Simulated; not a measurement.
Two structures, one formula

Two relaxed structures of CH5BOSi, singlet (PBE0-D4/def2-TZVP; forces vanish, vibrations not checked).

A:

```json
{"atom": "B1", "x (Å)": "0.2195", "y (Å)": "-0.6311", "z (Å)": "-0.2545"}
{"atom": "C2", "x (Å)": "0.5179", "y (Å)": "0.8150", "z (Å)": "-0.3881"}
{"atom": "Si3", "x (Å)": "-1.1036", "y (Å)": "-0.7864", "z (Å)": "1.0513"}
{"atom": "O4", "x (Å)": "1.3989", "y (Å)": "1.3662", "z (Å)": "-1.2186"}
{"atom": "H5", "x (Å)": "1.8205", "y (Å)": "0.6623", "z (Å)": "-1.7284"}
{"atom": "H6", "x (Å)": "0.0367", "y (Å)": "1.6014", "z (Å)": "0.1922"}
{"atom": "H7", "x (Å)": "-1.6405", "y (Å)": "0.4211", "z (Å)": "1.7347"}
{"atom": "H8", "x (Å)": "-1.7939", "y (Å)": "-1.9888", "z (Å)": "1.5917"}
{"atom": "H9", "x (Å)": "0.7597", "y (Å)": "-1.4816", "z (Å)": "-0.9002"}
```

B:

```
9
angstrom
B 0.3445 0.9857 -1.6354
C -0.2573 0.3291 -0.6361
Si -0.9255 -0.5722 0.6505
O 0.6109 -1.7313 0.8999
H 0.8841 1.5545 -2.5127
H 1.0899 -1.6175 1.7326
H -1.0011 -0.0660 2.0496
H -1.9690 -1.6112 0.4763
H 1.1086 -1.2678 0.1827
```

Program: an electronic-structure code. Basis: def2-TZVPP. Cores are frozen in the correlated methods. B3LYP uses VWN-RPA correlation.

(1) Which structure is lower at CCSD(T), and by how much? (Judge from chemistry; the value comes from the calculation.)

The T1 diagnostic stays at or below 0.018. The restricted Hartree–Fock reference is unstable towards an unrestricted one at one or more of these structures.

Results:

(1) The calculation gives: A, by 6.60 kcal/mol (electronic energy, against the other). By their contacts, A is CH₅BOSi ([OH][CH][BH][SiH2]) and B is CH₅BOSi ([BH][C][SiH2][OH2]).

All methods give the same order:

```csv
method,E(B) − E(A) (kcal/mol)
PBE-D4,14.51
r2SCAN-D4,10.43
PBE0-D4,11.62
B3LYP-D4,9.01
wB97M-V,4.25
HF,1.51
MP2,1.77
CCSD,5.32
CCSD(T),6.60
```

Labels in which every atom is bracketed show which atoms are joined, not bond orders.

For scale, one of the runs: CCSD(T)/def2-TZVPP, 205 basis functions, launched by `dft run in.yaml --threads 2 --pin off --events-out ev --progress --plain --max-ram 4352MiB`. Hardware: 2 CPU threads of an Arm Neoverse V1, shared host. Wall time 73 s; peak host memory 2.6 GiB.
